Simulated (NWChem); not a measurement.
System meant: Al2H2Cl4; SMILES of its parts [Cl][AlH][Cl].[Cl][AlH][Cl]

Here is an NWChem input.

```
start job
memory heap 200 mb stack 900 mb global 1100 mb
geometry units angstroms noautoz
  Al     0.000000     1.280861     0.000000
  Al     0.000000    -1.280861     0.000000
  H      0.000000     0.000000     1.165992
  Cl     1.844861     2.253116     0.000000
  Cl    -1.844861     2.253116     0.000000
  H      0.000000     0.000000    -1.165992
  Cl     1.844861    -2.253116     0.000000
  Cl    -1.844861    -2.253116     0.000000
end
basis spherical
  Al library def2-svp
  H library def2-svp
  Cl library def2-svp
end
dft
  xc pbe0
  iterations 4
  mulliken
end
task dft energy
```

End of the output:

```
    Atom       Charge   Shell Charges
 -----------   ------   -------------------------------------------------------
    1 Al  13    12.90   2.00  1.93  0.55  0.21  5.81  1.00  0.85  0.55
    2 Al  13    12.90   2.00  1.93  0.55  0.21  5.81  1.00  0.85  0.55
    3 H    1     1.06   0.64  0.40  0.02
    4 Cl  17    17.02   2.00  1.96  1.04  0.77  5.82  2.25  3.17  0.01
    5 Cl  17    17.02   2.00  1.96  1.04  0.77  5.82  2.25  3.17  0.01
    6 H    1     1.06   0.64  0.40  0.02
    7 Cl  17    17.02   2.00  1.96  1.04  0.77  5.82  2.25  3.17  0.01
    8 Cl  17    17.02   2.00  1.96  1.04  0.77  5.82  2.25  3.17  0.01

 center of mass
 --------------
 x =   0.00000000 y =   0.00000000 z =   0.00000000

 moments of inertia (a.u.)
 ------------------
        2861.687914978781           0.000000000000           0.000000000000
           0.000000000000        1709.854050869338           0.000000000000
           0.000000000000           0.000000000000        4551.970023335130

     Multipole analysis of the density
     ---------------------------------

     L   x y z        total         alpha         beta         nuclear
     -   - - -        -----         -----         ----         -------
     0   0 0 0      0.000000    -48.000000    -48.000000     96.000000

     1   1 0 0     -0.000000     -0.000000     -0.000000      0.000000
     1   0 1 0     -0.000000     -0.000000     -0.000000      0.000000
     1   0 0 1      0.000000      0.000000      0.000000      0.000000

     2   2 0 0    -62.049162   -444.266043   -444.266043    826.482923
     2   1 1 0     -0.000000     -0.000000     -0.000000      0.000000
     2   1 0 1     -0.000000     -0.000000     -0.000000      0.000000
     2   0 2 0    -61.746401   -723.409495   -723.409495   1385.072589
     2   0 1 1      0.000000      0.000000      0.000000      0.000000
     2   0 0 2    -53.829711    -31.769851    -31.769851      9.709991

 ------------------------------------------------------------------------
 dft energy failed                                                                                  0
 ------------------------------------------------------------------------
 ------------------------------------------------------------------------
  current input line :
    23: task dft energy
 ------------------------------------------------------------------------
 ------------------------------------------------------------------------
 This type of error is most commonly associated with calculations not reaching convergence criteria
 ------------------------------------------------------------------------
 For more information see the NWChem manual at https://nwchemgit.github.io

0:dft energy failed:Received an Error in Communication
```

Question: Find the fault in this run and fix the input.

Answer: Convergence was not reached. Cause: the SCF was allowed too few iterations. This input runs:
```
start job
memory heap 200 mb stack 900 mb global 1100 mb
geometry units angstroms noautoz
  Al     0.000000     1.280861     0.000000
  Al     0.000000    -1.280861     0.000000
  H      0.000000     0.000000     1.165992
  Cl     1.844861     2.253116     0.000000
  Cl    -1.844861     2.253116     0.000000
  H      0.000000     0.000000    -1.165992
  Cl     1.844861    -2.253116     0.000000
  Cl    -1.844861    -2.253116     0.000000
end
basis spherical
  * library def2-svp
end
dft
  xc pbe0
  iterations 150
  mulliken
end
task dft energy
```
It converges to -2325.60050 Ha (PBE0/def2-SVP).
